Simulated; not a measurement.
## Molecular dynamics of BCl2H4N

Input file:

```yaml
crystal:
  periodic: [false, false, false]
  atoms:
    - { symbol: B, position_ang: [-0.083559, 0.184194, 0.262839] }
    - { symbol: "N", position_ang: [-0.077686, 0.215711, 1.808485] }
    - { symbol: H, position_ang: [-0.861937, -0.236235, 2.281869] }
    - { symbol: H, position_ang: [0.820498, 0.05173, 2.266481] }
    - { symbol: Cl, position_ang: [1.538475, -0.117005, -0.488519] }
    - { symbol: Cl, position_ang: [-1.546212, -0.606408, -0.460865] }
    - { symbol: H, position_ang: [-0.304294, 1.562065, 0.040121] }
    - { symbol: H, position_ang: [-0.275685, 1.399748, 1.019991] }
basis:
  gaussian: { orbitals: "6-31G*" }
hamiltonian:
  xc: pbe
  dispersion: d4
md:
  timestep: 0.5
  n_steps: 200
  ensemble: nve
  temperature: 300.0
  initial_velocities: maxwell_boltzmann
  seed: 6428
```

Launched with:

```bash
$ dft run input.yaml --threads 1 --pin off --max-ram 2048MiB --backend cpu --events-out ev --progress --plain --runs-dir out
```

It starts at the highest image of a converged band. Of that band: The profile has 2 maxima (images 4, 6) with wells between them (image 5): this band takes more than one step, which may be the mechanism or a detour left from its start path. Neighbouring images differ by up to 1.7 eV, so the band resolves the path poorly. A vibrational analysis at the climbing image gives one clearly imaginary mode, 1290i cm⁻¹: a first-order saddle point.

Output, in part (step lines, the closing report, with atoms numbered from 0):

```
md step     0: t =     0.00 fs  T =   300.0 K  F+E_penalty+E_count = -27263.70929993 eV  E_kin = 0.232668 eV  conserved = -27263.47663193 eV  (25 SCF iters)
[... lines left out ...]
Total energy: -27264.75056313 eV, -1001.9611024832 hartree
Atom 0 at    -0.140467     0.493131     0.075137 Å, force     1.089896    -1.757539     0.839842 eV/Å
Atom 1 at    -0.208602     0.215795     1.943693 Å, force     1.464928     0.338641    -0.358654 eV/Å
Atom 2 at     0.235825    -0.736386     2.149450 Å, force    -1.831827     0.762664    -0.443382 eV/Å
Atom 3 at     0.446035     0.813010     2.560217 Å, force    -1.575215    -0.153477    -1.187899 eV/Å
Atom 4 at     1.623944    -0.193387    -0.561387 Å, force    -1.808854     0.850030     0.871118 eV/Å
Atom 5 at    -1.553780    -0.606049    -0.418381 Å, force     0.449124     0.398752     0.053431 eV/Å
Atom 6 at    -0.346496     1.654002     0.034702 Å, force     0.144025     0.513485    -0.329038 eV/Å
Atom 7 at    -1.266964     0.406064     2.066776 Å, force     2.067924    -0.952557     0.554583 eV/Å
Dipole moment:    -0.175595     0.206394     1.275047 e Å
```

The steps, from the saved trajectory:

| time (fs) | T (K) | potential energy less start (eV) | conserved less start (meV/atom) |
| --- | --- | --- | --- |
| 0 | 300 | 0.000 | 0.00 |
| 3 | 238 | 0.049 | 0.06 |
| 6 | 186 | 0.089 | 0.04 |
| 9 | 150 | 0.117 | 0.03 |
| 12 | 131 | 0.132 | 0.07 |
| 15 | 201 | 0.077 | 0.05 |
| 18 | 468 | -0.129 | 0.15 |
| 21 | 1249 | -0.739 | -0.37 |
| 24 | 1872 | -1.224 | -0.60 |
| 27 | 1598 | -1.006 | 0.02 |
| 30 | 1666 | -1.060 | -0.08 |
| 33 | 1459 | -0.898 | 0.04 |
| 36 | 1586 | -1.002 | -0.60 |
| 39 | 1149 | -0.658 | 0.09 |
| 42 | 1389 | -0.852 | -0.91 |
| 45 | 1041 | -0.581 | -0.88 |
| 48 | 626 | -0.252 | 0.07 |
| 51 | 953 | -0.509 | -0.35 |
| 54 | 875 | -0.445 | 0.13 |
| 57 | 815 | -0.399 | 0.12 |
| 60 | 1102 | -0.622 | -0.10 |
| 63 | 1378 | -0.836 | 0.02 |
| 66 | 1579 | -0.994 | -0.33 |
| 69 | 1288 | -0.767 | -0.02 |
| 72 | 1607 | -1.018 | -0.55 |
| 75 | 1674 | -1.071 | -0.67 |
| 78 | 1490 | -0.924 | -0.10 |
| 81 | 1707 | -1.093 | -0.27 |
| 84 | 1671 | -1.066 | -0.35 |
| 87 | 1023 | -0.559 | 0.20 |
| 90 | 1350 | -0.815 | -0.10 |
| 93 | 1909 | -1.249 | -0.04 |
| 96 | 2082 | -1.385 | -0.32 |
| 99 | 1696 | -1.085 | -0.22 |

The run went to its last step. The conserved energy stayed within 0.96 meV per atom of its start (net change -0.18 meV per atom), so the integration is sound. The kinetic energy rose, since the run started high on the potential surface and went downhill. A run of 0.1 ps of so small a system gives no equilibrium averages. The orbitals stay closed-shell, which can raise the energy where a bond breaks towards radicals; this wasn't checked here.

Between its relaxed ends the band would form B1–H7, N2–H8 and break H7–H8. These pairs go: B1–H7 1.41 → 1.18 Å, N2–H8 1.44 → 1.08 Å, H7–H8 0.99 → 2.56 Å. In the last frame they stand as after the step (other bonds may differ from the relaxed reactants and products). It ends as one piece, BCl2H4N. Pairs count as bonded within 1.25 times the sum of covalent radii (0.12 Å more for H–H).

Last frame:

```xyz
8
Properties=species:S:1:pos:R:3
B -0.141 0.493 0.075
N -0.209 0.216 1.944
H 0.236 -0.736 2.149
H 0.446 0.813 2.560
Cl 1.624 -0.193 -0.561
Cl -1.554 -0.606 -0.418
H -0.346 1.654 0.035
H -1.267 0.406 2.067
```

Run time: 5.9 min on 1 thread of Intel(R) Xeon(R) Platinum 8488C (Sapphire Rapids), on a shared host, peak memory 0.12 GiB.
